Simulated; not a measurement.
Reactions of C2H4BFSi (`FC1=CB1[SiH3]`).

Computed with an electronic-structure code on PBE0-D4/def2-TZVP structures; ΔE is electronic, products minus reactants. CCSD(T)/CBS adds triple-zeta CCSD(T) − MP2 to the extrapolated MP2 energy (def2 sets, frozen cores). DFT in def2-TZVPP. def2 core potentials past Kr. For As, Cd, Se, Y outer-core shells are correlated without core-valence functions, which leaves a few kJ/mol of doubt a bond. Scalar relativity is left out up to krypton. One conformer a species, not always the lowest.

```
                                                                          reaction  CCSD(T)/CBS(def2) (kJ/mol)
                `FC1=CB1[SiH3]` + `[OH][Cd][Cl]` → `[SiH3][O][Cd][Cl]` + `FC1=CB1`                        -106
                `FC1=CB1[SiH3]` + `N[SiH2][SeH]` → `N[SiH2][Se][SiH3]` + `FC1=CB1`                         -69
`FC1=CB1[SiH3]` + `C[N](C)[Y]([OH])[OH]` → `C[N](C)[Y]([OH])[O][SiH3]` + `FC1=CB1`                           ?
             `FC1=CB1[SiH3]` + `CO[Si](O)(O)O` → `CO[Si](O)(O)O[SiH3]` + `FC1=CB1`                        -113
              `FC1=CB1[SiH3]` + `[SiH3]C[AsH2]` → `[SiH3]C[AsH][SiH3]` + `FC1=CB1`                         -28
```

Task: Fill in the missing values. (Estimate.)

Result: Computed: `FC1=CB1[SiH3]` + `C[N](C)[Y]([OH])[OH]` → `C[N](C)[Y]([OH])[O][SiH3]` + `FC1=CB1`: -115.7 kJ/mol.

Largest T1 diagnostic: 0.015, for `[OH][Cd][Cl]`.

Wall times of runs on species here (4 to 17 atoms): PBE0-D4/def2-TZVPP single point (12 runs), 0.7 to 6 s each on 2 to 4 threads, plus one NVIDIA H100 GPU for 3 of the runs; CCSD(T)/def2-TZVPP single point (12 runs), 6.5 s to 6.6 min each on 2 to 4 threads, plus one NVIDIA H100 GPU for 3 of the runs. They ran on various AMD EPYC and Arm Neoverse processors (where recorded). Some hosts and some GPUs were shared, and the program was a development build.
